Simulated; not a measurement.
Problem. The mean radii <r> (bohr) of the occupied orbitals of an atom or ion are listed with their occupations. Calculated with a radial shooting solver on a logarithmic mesh with Libxc functionals: Dirac Kohn-Sham, PBE, spin-unpolarised, spherical densities, finite nucleus; Fermi nuclear charge, rms radius of each element as measured or else 0.836 A^(1/3) + 0.57 fm.

| orbital | occ. | <r> |
|---|---|---|
| 1s1/2 | 2 | 0.01240 |
| 2s1/2 | 2 | 0.05085 |
| 2p1/2 | 2 | 0.04074 |
| 2p3/2 | 4 | 0.05159 |
| 3s1/2 | 2 | 0.1274 |
| 3p1/2 | 2 | 0.1185 |
| 3p3/2 | 4 | 0.1354 |
| 3d3/2 | 0.8 | 0.1151 |
| 3d5/2 | 1.2 | 0.1200 |

Name the element and its charge. Open shells, if any, are shared by 2j + 1.

Solution. Z = 98, californium, charge +78: Cf78+ in [Ar] 3d2. The 1s radius gives Z: for a bare nucleus <r> = (2 gamma + 1)/(2Z) with gamma = sqrt(1 - (Z/c)^2), 0.01223 bohr for Z = 98, and screening makes it slightly larger (0.01240 here). The occupations add up to 20, and the charge is Z minus that.

Run time: the run behind this took 0.07 s on one thread (processor not recorded).
